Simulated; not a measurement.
Reactions of CH5Cl2NSn, SMILES `C[NH][SnH]([Cl])[Cl]`.

Isolated molecules relaxed with PBE0-D4/def2-TZVP; ΔE leaves out vibrations. CBS: MP2 limit from def2 TZ/QZ plus the TZ coupled-cluster correction, frozen cores. This one scheme is used for every species. DFT in def2-TZVPP. def2 core potentials past Kr. For Br, Ge, Mo, Sn outer-core shells are correlated without core-valence functions, which leaves a few kJ/mol of doubt a bond. Scalar relativity is left out up to krypton. Each species was taken in one conformer, which may not be the lowest.

```tsv
reaction	ωB97M-V (kJ/mol)	CCSD/CBS(def2) (kJ/mol)	PBE-D4 (kJ/mol)	CCSD(T)/CBS(def2) (kJ/mol)
`C[NH][SnH]([Cl])[Cl]` + `FC1=CB1` → `[F][SnH]([Cl])[Cl]` + `CNC1=CB1`	-131	-129	-136	-128
`C[NH][SnH]([Cl])[Cl]` + `[O]=[Mo](=[O])([OH])[F]` → `C[NH][SnH]([F])[Cl]` + `[O]=[Mo](=[O])([OH])[Cl]`	32	25	29	22
`C[NH][SnH]([Cl])[Cl]` + `[F][GeH2][Br]` → `[Cl][SnH]([Cl])[Br]` + `C[NH][GeH2][F]`	-32	-37	-30	-35
`C[NH][SnH]([Cl])[Cl]` + `BC[SiH](C)F` → `B[CH2][SnH]([Cl])[Cl]` + `CN[SiH](C)F`	-63	-65	-57	-64
`C[NH][SnH]([Cl])[Cl]` + `C#CBF` → `C#[C][SnH]([Cl])[Cl]` + `CNBF`	-103	-101	-93	-99
```

Largest T1 diagnostic: 0.025, for `[O]=[Mo](=[O])([OH])[F]`.

Wall-clock times of runs on species here: CCSD(T)/def2-TZVPP single point (16 runs), 3.8 s to 10 min each. They ran on 2 to 4 threads of various AMD EPYC and Arm Neoverse processors (where recorded), plus one NVIDIA H100 GPU for 2 of the runs. Some shared hosts and GPUs; development build.
